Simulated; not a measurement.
Species: diborane(6), B2H6 with one electron removed (charge 1, multiplicity 2), formula H$_{6}$B$_{2}$.

**Question.** How many basis functions does the program with frozen-core CCSD(T)/def2-SVP // B3LYP-D3(BJ)/def2-SVP use, how many core orbitals are frozen, and how many electrons are correlated?

**Answer.** 58 basis functions and 2 frozen orbitals, which leaves 11 correlated electrons. Core time is of the order of seconds.
